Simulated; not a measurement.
Neutral darmstadtium, configuration [Rn] 5f14 6d9 7s1 (a chosen configuration; the ground configuration is not known).

All-electron calculation, scalar-relativistic Kohn-Sham, PBEsol, spin-polarised, spherical densities, point nucleus; open shells are filled with parallel spins first (spin-orbit coupling, left out, can overturn this in heavy ions). Program: a radial shooting solver on a logarithmic mesh with Libxc functionals.

Energy parts (eV):
part                       energy
total                 -1218840.92
kinetic                1614181.34
electron-nucleus      -3251519.28
Hartree                 436215.99
exchange-correlation    -17718.97

Orbitals (lengths in bohr, moments of r in powers of bohr; r(max) is where P^2 peaks):
orbital,occ.,eigenvalue (eV),<r^4>,r(max)
1s up,1,-184174.7,6.835e-08,0.005467
1s down,1,-184174.7,6.835e-08,0.005467
2s up,1,-37163.46,8.438e-06,0.03531
2s down,1,-37163.43,8.438e-06,0.03531
2p up,3,-28077.58,0.00001010,0.03265
2p down,3,-28077.55,0.00001010,0.03265
3s up,1,-9896.870,0.0003009,0.1021
3s down,1,-9896.851,0.0003009,0.1021
3p up,3,-7471.767,0.0004424,0.1106
3p down,3,-7471.747,0.0004424,0.1106
3d up,5,-5983.698,0.0003553,0.09152
3d down,5,-5983.671,0.0003553,0.09152
4s up,1,-2790.565,0.005654,0.2266
4s down,1,-2790.532,0.005654,0.2266
4p up,3,-2007.518,0.009149,0.2532
4p down,3,-2007.485,0.009149,0.2532
4d up,5,-1441.141,0.01114,0.2559
4d down,5,-1441.103,0.01114,0.2559
4f up,7,-906.9806,0.01027,0.2159
4f down,7,-906.9447,0.01027,0.2159
5s up,1,-705.3014,0.08321,0.4528
5s down,1,-705.2316,0.08321,0.4528
5p up,3,-446.7296,0.1529,0.5187
5p down,3,-446.6627,0.1528,0.5187
5d up,5,-242.5687,0.2677,0.5716
5d down,5,-242.4941,0.2675,0.5716
5f up,7,-55.5806,0.7579,0.6399
5f down,7,-55.4479,0.7512,0.6398
6s up,1,-119.5712,1.556,0.9071
6s down,1,-119.3264,1.547,0.9068
6p up,3,-52.8738,4.276,1.110
6p down,3,-52.3863,4.212,1.108
6d up,5,-6.1032,38.93,1.499
6d down,4,-5.2025,40.54,1.489
7s up,1,-8.5968,95.32,2.208
7s down,0,-7.5638,104.0,2.208

The highest occupied level is 6d down at -5.202 eV. The configuration is held as typed, so some empty levels lie below it. Spin moment in Bohr magnetons: 2. The density falls to 0.001 e/bohr^3 at r = 4.42 bohr. Summed over all electrons, <r^2> = 79.25 bohr^2, which gives a Langevin (diamagnetic) susceptibility term of -62.8 x 10^-6 cm^3/mol.

Run time: the run behind this took 0.4 s of wall time on one thread (processor not recorded).
